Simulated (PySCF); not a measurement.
Series: para-carborane with X on both carbons. Isolated molecules, 0 K electronic values unless said otherwise. Each species was relaxed from one start; no search for lower structures was made at this level.

All values below come from PBE-D3(BJ)/def2-SVP // PBE0-D3(BJ)/def2-SVP run with PySCF. Excitations are Tamm–Dancoff values on a coarser integration grid. The basis has no diffuse functions, so Rydberg states are missing or too high.

```tsv
species	S1 excitation (TDA) (eV)	dipole moment (D)	LUMO (eV)
X = H	…	0.00	-0.97
X = (SH) (1,12-(SH)2-para-carborane)	4.75	–	-1.49
X = (NH2)	…	–	-0.77
X = (ethynyl) (1,12-(ethynyl)2-para-carborane)	…	0.00	-1.84
X = (CN) (1,12-(CN)2-para-carborane)	5.95	0.00	-2.65
```

Some entries are withheld; supply them.


- X = H, S1 excitation (TDA) (eV): 6.99
- X = (NH2), S1 excitation (TDA) (eV): 5.32
- X = (ethynyl) (1,12-(ethynyl)2-para-carborane), S1 excitation (TDA) (eV): 5.12
